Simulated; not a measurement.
The program was given this input:
Input:
```yaml
crystal:
  periodic: [false, false, false]
  atoms:
    - {symbol: P, position_ang: [-0.00000000, -0.00000000, -0.08742886]}
    - {symbol: H, position_ang: [0.00000000, 0.00000000, 1.31143294]}
basis:
  gaussian:
    orbitals: def2-SVP
hamiltonian:
  xc: {name: PBE0-DH}
magnetization: {spin_polarized: true, initial_magnetization: 2}
```

Task: Give the total energy at the level the program with PBE0-DH/def2-SVP.

Result: -341.6136 Eh

Task: What is the frozen-core MP2 correlation energy on the PBE0-DH/def2-SVP orbitals, before the functional scales it down for the total energy?

Result: -0.1020 Eh
